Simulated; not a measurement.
Species: Cn XXXV. Configuration: [Kr] 4d10 4f14 5s2 5p(1/2: 2, 3/2: 3) 5d10 5f(5/2: 1, 7/2: 0) (not the ground configuration). Method: Dirac Kohn-Sham, PBE, spin-unpolarised, spherical densities, finite nucleus; Fermi nuclear charge, rms radius 6.07 fm (estimated from 0.836 A^(1/3) + 0.57 fm); computed with a radial shooting solver on a logarithmic mesh with Libxc functionals.

Normalised radial functions P(r) = r R(r) (large component), r in bohr:

```
   r/bohr * 4f7/2, o 5d5/2 (the largest magnitude, 2.11, reaches the edge; | marks zero, & curves that meet)
 0.001921                             &
 0.002183                             &
 0.002501                             &
 0.002842                             &
 0.003256                             &
 0.003701                             &
  0.00424                             &
 0.004819                             &
 0.005521                             &
 0.006275                             &
  0.00719                             &
 0.008171                             &
 0.009362                             &
  0.01064                             &
  0.01219                             *o
  0.01385                             *o
  0.01587                             *o
  0.01804                             *o
  0.02067                             * o
  0.02349                             * o
  0.02691                             *  o
  0.03059                             |*  o
  0.03505                             |*   o
  0.03983                             |*    o
  0.04563                             | *    o
  0.05186                             |  *    o
  0.05942                             |   *    o
  0.06753                             |     *  o
  0.07737                             |       *o
  0.08794                             |       o *
   0.1007                             |    o       *
   0.1145                             | o              *
   0.1312                           o |                   *
   0.1491                      o      |                      *
   0.1708                   o         |                        *
   0.1942                o            |                          *
   0.2224                 o           |                          *
   0.2528                   o         |                         *
   0.2896                         o   |                      *
   0.3292                             |  o               *
   0.3771                             |         o    *
   0.4286                             |          *    o
   0.4911                             |      *            o
   0.5582                             |   *                o
   0.6395                             | *               o
   0.7268                             |*            o
   0.8327                             *        o
   0.9464                             *     o
    1.084                             *  o
    1.232                             *o
    1.412                             &
    1.605                             &
    1.838                             &
```

4f7/2: eigenvalue -1978.7 eV, 0 radial nodes, <r> = 0.252 bohr, 90 % of the charge inside 0.381 bohr. 5d5/2: eigenvalue -1176.4 eV, 2 radial nodes at r = 0.122, 0.314 bohr, <r> = 0.545 bohr, 90 % of the charge inside 0.772 bohr.

Time and hardware: the calculation behind this took 0.15 s on one thread (processor not recorded).
